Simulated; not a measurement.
Ionisation ladder of curium, from Cm LXVII to Cm LXXXVIII. Each ion is in the ground configuration listed by NIST, and IE = E(next ion) - E(this ion). Method: Dirac Kohn-Sham, BLYP, spin-unpolarised, spherical densities, finite nucleus; open shells fill j = l - 1/2 first; Fermi nuclear charge, rms radius 5.8153 fm; computed with a radial shooting solver on a logarithmic mesh with Libxc functionals.

species,configuration,E (hartree),"IE, Delta-SCF (eV)",-e(HOMO) (eV),HOMO,"IE, NIST (eV)",kind,error (eV)
Cm LXVII,[Ar] 3d10 4s2,-27424.2097,5139.2,5096.8,4s1/2,5110,theory,+29.2
Cm LXVIII,[Ar] 3d10 4s1,-27235.3466,5224.1,5181.6,4s1/2,5200,theory,+24.1
Cm LXIX,[Ar] 3d10,-27043.3647,8273.6,8183.8,3d5/2,8270,theory,+3.6
Cm LXX,[Ar] 3d9,-26739.3139,8454.2,8363.7,3d5/2,8440,theory,+14.2
Cm LXXI,[Ar] 3d8,-26428.6274,8636.2,8545.0,3d5/2,8620,theory,+16.2
Cm LXXII,[Ar] 3d7,-26111.2527,8819.6,8727.7,3d5/2,8820,theory,-0.4
Cm LXXIII,[Ar] 3d6,-25787.1381,9004.4,8911.8,3d5/2,9000,theory,+4.4
Cm LXXIV,[Ar] 3d5,-25456.2327,9190.5,9097.2,3d5/2,9180,theory,+10.5
Cm LXXV,[Ar] 3d4,-25118.4868,9638.2,9540.6,3d3/2,9630,theory,+8.2
Cm LXXVI,[Ar] 3d3,-24764.2905,9834.3,9736.0,3d3/2,9820,theory,+14.3
Cm LXXVII,[Ar] 3d2,-24402.8858,10031.8,9932.9,3d3/2,10020,theory,+11.8
Cm LXXVIII,[Ar] 3d1,-24034.2227,10230.7,10131.0,3d3/2,10220,theory,+10.7
Cm LXXIX,[Ar],-23658.2531,10776.0,10691.3,3p3/2,10760,theory,+16.0
Cm LXXX,[Ne] 3s2 3p5,-23262.2427,10945.7,10860.8,3p3/2,10920,theory,+25.7
Cm LXXXI,[Ne] 3s2 3p4,-22859.9961,11115.7,11030.6,3p3/2,11100,theory,+15.7
Cm LXXXII,[Ne] 3s2 3p3,-22451.5024,11285.8,11200.7,3p3/2,11270,theory,+15.8
Cm LXXXIII,[Ne] 3s2 3p2,-22036.7578,12795.3,12698.4,3p1/2,12740,theory,+55.3
Cm LXXXIV,[Ne] 3s2 3p1,-21566.5402,12988.7,12892.1,3p1/2,12950,theory,+38.7
Cm LXXXV,[Ne] 3s2,-21089.2125,13411.6,13323.9,3s1/2,13350,theory,+61.6
Cm LXXXVI,[Ne] 3s1,-20596.3462,13583.8,13498.6,3s1/2,13550,theory,+33.8
Cm LXXXVII,[Ne],-20097.1518,27810,27585,2p3/2,27740,theory,+70.1
Cm LXXXVIII,[He] 2s2 2p5,-19075.1498,28262,28036,2p3/2,28180,theory,+81.7

Reference values: NIST Atomic Spectra Database (exp. = measured, semi-emp. = semi-empirical, theory = theoretical value adopted there). The ionisation energy per charge of the ion left behind rises most, in proportion, at Cm LXXXVII ([Ne]), from 157.95 to 319.66 eV. Spin polarisation and multiplet splitting are left out, so open shells lie too high by an amount that depends on their filling.

Beside tabulated values, note that spin-unpolarised runs miss the spin-polarisation part of the exchange energy of open shells.

Timing: 23 timed runs behind this took 0.05 to 0.12 s of wall time each (median 0.09 s), on one thread (processor not recorded).
